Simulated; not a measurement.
All-electron atom: the bismuth ion Bi3+ in [Xe] 4f14 5d10 6s1 6p(1/2: 1, 3/2: 0) (not the ground configuration).

Method: Dirac Kohn-Sham, PBE, spin-unpolarised, spherical densities, finite nucleus; Fermi nuclear charge, rms radius 5.5211 fm; computed with a radial shooting solver on a logarithmic mesh with Libxc functionals.

Energy parts (eV):
part                       energy
total                  -587025.02
kinetic                 685654.17
electron-nucleus      -1485269.69
Hartree                 223411.72
exchange-correlation    -10821.22

Orbitals (lengths in bohr, moments of r in powers of bohr):
| orbital | occ. | eigenvalue (eV) | <r^4> | small-component weight |
|---|---|---|---|---|
| 1s1/2 | 2 | -90480.90 | 3.333e-07 | 1.00e-01 |
| 2s1/2 | 2 | -16267.74 | 0.00004750 | 2.32e-02 |
| 2p1/2 | 2 | -15638.49 | 0.00002789 | 2.33e-02 |
| 2p3/2 | 4 | -13319.07 | 0.00004565 | 2.05e-02 |
| 3s1/2 | 2 | -3948.645 | 0.001711 | 7.84e-03 |
| 3p1/2 | 2 | -3662.550 | 0.001478 | 7.79e-03 |
| 3p3/2 | 4 | -3143.243 | 0.002122 | 6.95e-03 |
| 3d3/2 | 4 | -2671.678 | 0.001385 | 6.84e-03 |
| 3d5/2 | 6 | -2561.566 | 0.001542 | 6.61e-03 |
| 4s1/2 | 2 | -928.8158 | 0.03716 | 2.71e-03 |
| 4p1/2 | 2 | -804.0700 | 0.03902 | 2.62e-03 |
| 4p3/2 | 4 | -676.0922 | 0.05503 | 2.29e-03 |
| 4d3/2 | 4 | -472.5275 | 0.06283 | 2.09e-03 |
| 4d5/2 | 6 | -448.6352 | 0.06953 | 2.01e-03 |
| 4f5/2 | 6 | -184.4969 | 0.1013 | 1.65e-03 |
| 4f7/2 | 8 | -179.0051 | 0.1070 | 1.62e-03 |
| 5s1/2 | 2 | -186.3876 | 0.8604 | 7.45e-04 |
| 5p1/2 | 2 | -143.0910 | 1.144 | 6.57e-04 |
| 5p3/2 | 4 | -118.4210 | 1.684 | 5.55e-04 |
| 5d3/2 | 4 | -57.7164 | 4.358 | 3.70e-04 |
| 5d5/2 | 6 | -54.6480 | 4.976 | 3.48e-04 |
| 6s1/2 | 1 | -40.6680 | 29.28 | 1.41e-04 |
| 6p1/2 | 1 | -30.5458 | 52.37 | 1.06e-04 |
| 6p3/2 | 0 | -27.3506 | 74.60 | 8.94e-05 |

The highest occupied level is 6p1/2 at -30.546 eV. Summed over all electrons, <r^2> = 42.42 bohr^2, which gives a Langevin (diamagnetic) susceptibility term of -33.6 x 10^-6 cm^3/mol. The density falls to 0.001 e/bohr^3 at r = 3.62 bohr. The electron density at the nucleus is 2.969e+06 e/bohr^3.

Time and hardware: the calculation behind this took 0.16 s (wall time) on one thread (processor not recorded).
